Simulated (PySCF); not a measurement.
Molecule: SMILES C(=O)C1=CSC=C1, C5H4OS.

Atoms are numbered as in `[O:1]=[CH:2][c:3]1[cH:4][cH:5][s:6][cH:7]1`; H(Xn) means a hydrogen on atom n.

Geometry PBE0-D3(BJ)/def2-SVP throughout; GIAO in PySCF 2.14.0 with density-fitted response routines, gas phase, one conformer, non-relativistic; equivalent atoms averaged; basis pcSseg-1.

For orientation, CAM-B3LYP gives these shifts δ (against H2O, TMS at the same level): O1 667.6, C2 190.2, C7 145.4, C3 149.2, C5 138.6, C4 136.5, H(C7) 8.28, H(C4) 7.36, H(C5) 7.19 ppm.

A run gave: O1 657.6, C2 187.8, C7 146.2, C3 146.8, C5 137.6, C4 135.3, H(C7) 8.42, H(C4) 7.39, H(C5) 7.21 ppm (shifts δ (against H2O, TMS at the same level)).

Question: Which functional was used in that run?
A. mPW1PW91
B. BHandHLYP
C. LC-wPBE
D. HF
E. KT2

Answer: B. C7 tells them apart best: BHandHLYP gives 146.2, LC-wPBE gives 148.0, KT2 gives 125.8, mPW1PW91 gives 140.4, HF gives 150.8 ppm.

Cost: 6 timed runs behind this (inputs of 11 atoms) needed 4.7 to 23 s of wall time each (median 12 s), on one thread (processor not recorded). For example: HF/pcSseg-1 NMR shielding, 4.7 s; LC-wPBE/pcSseg-1 NMR shielding, 23 s. The times give a sense of scale, and aren't a controlled comparison.
